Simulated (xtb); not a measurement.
Here is a job for xtb.
```
$ xtb mol.xyz --gfn 2 --uhf 1 --gbsa acetonitrile --json

# file mol.xyz
15

C     -2.71619382    -0.23922739    -0.19628036
O     -1.71539726     0.65853627     0.21840802
C     -0.41327180     0.28001990     0.10394132
C      0.53555447     1.22374249     0.53624467
C      1.84761222     0.89309559     0.44236858
C      2.33454345    -0.28859707    -0.04028834
C      1.38981155    -1.21596845    -0.46553379
C      0.03451983    -0.93768379    -0.39531439
H     -3.66172997     0.26925835    -0.01436561
H     -2.68795508    -1.16808676     0.38276678
H     -2.63033428    -0.47227146    -1.26267211
H      0.18687774     2.16797733     0.92332803
H      3.38939188    -0.50524518    -0.09496425
H      1.71856499    -2.16835611    -0.85676246
H     -0.66709266    -1.68385402    -0.73542069
```

Task: What does this run give for the dipole moment, total energy, partial charges in atom order?

Result: 
```yaml
dipole_moment: 2.63 D
total_energy: -22.514132 Ha
partial_charges_in_atom_order: C1 0.03, O2 -0.28, C3 0.15, C4 -0.05, C5 -0.07, C6 -0.04, C7 -0.03, C8 -0.08, H9 0.07, H10 0.05, H11 0.05, H12 0.06, H13 0.05, H14 0.05, H15 0.05
```
